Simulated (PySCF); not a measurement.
Members of one series of related molecules.

All values: PBE0/pcSseg-1 (PySCF) at GFN2-xTB geometries, gas phase, one conformer each.

(1) Rank by HOMO energy, lowest first.
A. `C#C[Si@]1(C)C[C@@H](N[SiH3])C1`
B. `C#C[Si@]1(C)C[C@@H](SC)C1`
C. `C#C[Si@]1(C)C[C@H](C#CC)C1`
D. `C#C[Si@]1(C)C[C@@H](COC)C1`
E. `C#C[Si@]1(C)C[C@H](CO)C1`
F. `C#C[Si@]1(C)C[C@H](C#N)C1`

(2) Rank by the lowest Hirshfeld charge on any atom, highest value first.
A. `[H]/N=C/[C@H]1C[Si@](C)(C#C)C1`
B. `C#C[Si]1(CCC1)C`
C. `C#C[Si@]1(C)C[C@H](CO)C1`

Answers

(1) F (-8.11 eV), E (-7.51 eV), D (-7.34 eV), C (-6.93 eV), A (-6.54 eV), B (-6.13 eV).

(2) B (-0.210 e), C (-0.221 e), A (-0.235 e).

All values together:

```csv
SMILES,change,formula,μ (D),HOMO (eV),LUMO (eV),lowest IAO charge (e),highest IAO charge (e),lowest Hirshfeld charge (e),highest Hirshfeld charge (e)
C#C[Si]1(C)CCC1,parent,C6H10Si,0.49,-7.55,0.02,-0.718 (C),+1.048 (Si),-0.210 (C),+0.421 (Si)
C#C[Si@]1(C)C[C@@H](N=C)C1,H on C replaced by N=CH2,C7H11NSi,0.88,-7.16,-0.36,-0.717 (C),+1.047 (Si),-0.207 (C),+0.421 (Si)
[H]/N=C/[C@H]1C[Si@](C)(C#C)C1,H on C replaced by CH=NH,C7H11NSi,2.35,-7.18,-0.40,-0.718 (C),+1.053 (Si),-0.235 (N),+0.422 (Si)
C#C[Si@]1(C)C[C@H](C#N)C1,H on C replaced by CN,C7H9NSi,4.79,-8.11,-0.53,-0.718 (C),+1.063 (Si),-0.239 (N),+0.431 (Si)
C#C[Si@]1(C)C[C@@H](COC)C1,H on C replaced by CH2OCH3,C8H14OSi,1.58,-7.34,0.22,-0.713 (C),+1.055 (Si),-0.210 (C),+0.415 (Si)
C#C[Si@]1(C)C[C@@H](SC)C1,H on C replaced by SCH3,C7H12SSi,1.72,-6.13,-0.12,-0.718 (C),+1.052 (Si),-0.206 (C),+0.423 (Si)
C#C[Si@]1(C)C[C@H](OCC)C1,H on C replaced by OC2H5,C8H14OSi,1.32,-7.08,-0.04,-0.716 (C),+1.047 (Si),-0.208 (C),+0.420 (Si)
C#C[Si@]1(C)C[C@H](C#CC)C1,H on C replaced by propynyl,C9H12Si,0.40,-6.93,-0.12,-0.717 (C),+1.050 (Si),-0.209 (C),+0.421 (Si)
C#C[Si@]1(C)C[C@H](CO)C1,H on C replaced by CH2OH,C7H12OSi,1.96,-7.51,-0.10,-0.716 (C),+1.041 (Si),-0.221 (O),+0.416 (Si)
C#C[Si@]1(C)C[C@H](C(F)F)C1,H on C replaced by CHF2,C7H10F2Si,3.09,-7.92,-0.27,-0.717 (C),+1.044 (Si),-0.206 (C),+0.422 (Si)
C#C[Si@]1(C)C[C@H](S[SiH3])C1,H on C replaced by SSiH3,C6H12SSi2,2.22,-6.64,-0.26,-0.716 (C),+1.054 (Si),-0.207 (C),+0.424 (Si)
C#C[Si@]1(C)C[C@@H](N[SiH3])C1,H on C replaced by NHSiH3,C6H13NSi2,1.39,-6.54,0.02,-0.716 (C),+1.037 (Si),-0.240 (N),+0.414 (Si)
```

Conformers: `[CH:1]#[C:2][Si:3]1([CH3:4])[CH2:5][CH2:6][CH2:7]1` with C2–Si3–C5–C6 102°, Si3–C5–C6–C7 11°, C5–C6–C7–Si3 -11°, C2–Si3–C7–C6 -102°; `[CH:1]#[C:2][Si@:3]1([CH3:4])[CH2:5][C@@H:6]([N:7]=[CH2:8])[CH2:9]1` with C5–C6–N7–C8 -125°, C2–Si3–C5–C6 -96°, Si3–C5–C6–N7 -134°, C5–C6–C9–Si3 16°, C2–Si3–C9–C6 96°; `[H]/[N:8]=[CH:7]/[C@@H:6]1[CH2:5][Si@:3]([C:2]#[CH:1])([CH3:4])[CH2:9]1` with C5–C6–C7–N8 -124°, C2–Si3–C5–C6 -103°, Si3–C5–C6–C7 -129°, C5–C6–C9–Si3 9°, C2–Si3–C9–C6 104°; `[CH:1]#[C:2][Si@:3]1([CH3:4])[CH2:5][C@@H:6]([CH2:7][O:8][CH3:9])[CH2:10]1` with C5–C6–C7–O8 55°, C6–C7–O8–C9 180°, C2–Si3–C5–C6 -119°, Si3–C5–C6–C7 -107°, C5–C6–C10–Si3 -11°, C2–Si3–C10–C6 119°; `[CH:1]#[C:2][Si@:3]1([CH3:4])[CH2:5][C@@H:6]([S:7][CH3:8])[CH2:9]1` with C5–C6–S7–C8 -173°, C2–Si3–C5–C6 -97°, Si3–C5–C6–S7 -136°, C5–C6–C9–Si3 14°, C2–Si3–C9–C6 98°; `[CH:1]#[C:2][Si@:3]1([CH3:4])[CH2:5][C@H:6]([O:7][CH2:8][CH3:9])[CH2:10]1` with C5–C6–O7–C8 175°, C6–O7–C8–C9 -174°, C2–Si3–C5–C6 -120°, Si3–C5–C6–O7 133°, C5–C6–C10–Si3 -11°, C2–Si3–C10–C6 121°; `[CH:1]#[C:2][Si@:3]1([CH3:4])[CH2:5][C@H:6]([CH2:7][OH:8])[CH2:9]1` with C5–C6–C7–O8 -47°, C6–C7–O8–H -52°, C2–Si3–C5–C6 -101°, Si3–C5–C6–C7 111°, C5–C6–C9–Si3 9°, C2–Si3–C9–C6 105°; `[CH:1]#[C:2][Si@:3]1([CH3:4])[CH2:5][C@H:6]([CH:7]([F:8])[F:9])[CH2:10]1` with C5–C6–C7–F8 -176°, C2–Si3–C5–C6 -98°, Si3–C5–C6–C7 103°, C5–C6–C10–Si3 13°, C2–Si3–C10–C6 99°; `[CH:1]#[C:2][Si@:3]1([CH3:4])[CH2:5][C@H:6]([S:7][SiH3:8])[CH2:9]1` with C5–C6–S7–Si8 65°, C2–Si3–C5–C6 -124°, Si3–C5–C6–S7 135°, C5–C6–C9–Si3 -14°, C2–Si3–C9–C6 122°; `[CH:1]#[C:2][Si@:3]1([CH3:4])[CH2:5][C@@H:6]([NH:7][SiH3:8])[CH2:9]1` with C5–C6–N7–Si8 -87°, C2–Si3–C5–C6 -101°, Si3–C5–C6–N7 -134°, C5–C6–C9–Si3 11°, C2–Si3–C9–C6 101°.

**Question.** Give the shifts from the parent, `C#C[Si]1(C)CCC1`.

**Answer.** 
```json
{"SMILES": "C#C[Si@]1(C)C[C@@H](N=C)C1", "change in μ (D)": "+0.39", "change in HOMO (eV)": "+0.39", "change in LUMO (eV)": "-0.38"}
{"SMILES": "[H]/N=C/[C@H]1C[Si@](C)(C#C)C1", "change in μ (D)": "+1.86", "change in HOMO (eV)": "+0.37", "change in LUMO (eV)": "-0.42"}
{"SMILES": "C#C[Si@]1(C)C[C@H](C#N)C1", "change in μ (D)": "+4.30", "change in HOMO (eV)": "-0.56", "change in LUMO (eV)": "-0.55"}
{"SMILES": "C#C[Si@]1(C)C[C@@H](COC)C1", "change in μ (D)": "+1.09", "change in HOMO (eV)": "+0.21", "change in LUMO (eV)": "+0.20"}
{"SMILES": "C#C[Si@]1(C)C[C@@H](SC)C1", "change in μ (D)": "+1.23", "change in HOMO (eV)": "+1.42", "change in LUMO (eV)": "-0.14"}
{"SMILES": "C#C[Si@]1(C)C[C@H](OCC)C1", "change in μ (D)": "+0.83", "change in HOMO (eV)": "+0.47", "change in LUMO (eV)": "-0.06"}
{"SMILES": "C#C[Si@]1(C)C[C@H](C#CC)C1", "change in μ (D)": "-0.09", "change in HOMO (eV)": "+0.62", "change in LUMO (eV)": "-0.14"}
{"SMILES": "C#C[Si@]1(C)C[C@H](CO)C1", "change in μ (D)": "+1.47", "change in HOMO (eV)": "+0.04", "change in LUMO (eV)": "-0.12"}
{"SMILES": "C#C[Si@]1(C)C[C@H](C(F)F)C1", "change in μ (D)": "+2.60", "change in HOMO (eV)": "-0.37", "change in LUMO (eV)": "-0.29"}
{"SMILES": "C#C[Si@]1(C)C[C@H](S[SiH3])C1", "change in μ (D)": "+1.73", "change in HOMO (eV)": "+0.91", "change in LUMO (eV)": "-0.28"}
{"SMILES": "C#C[Si@]1(C)C[C@@H](N[SiH3])C1", "change in μ (D)": "+0.90", "change in HOMO (eV)": "+1.01", "change in LUMO (eV)": "0.00"}
```

Run times: 12 timed runs behind this (PBE0/pcSseg-1 NMR shielding; inputs of 17 to 24 atoms) took 74 s to 4.1 min of wall time each (median 2.4 min), on one thread of Intel Xeon at 2.5 GHz or Intel Xeon at 2.7 GHz. The hosts were shared with other jobs, which can slow a run.
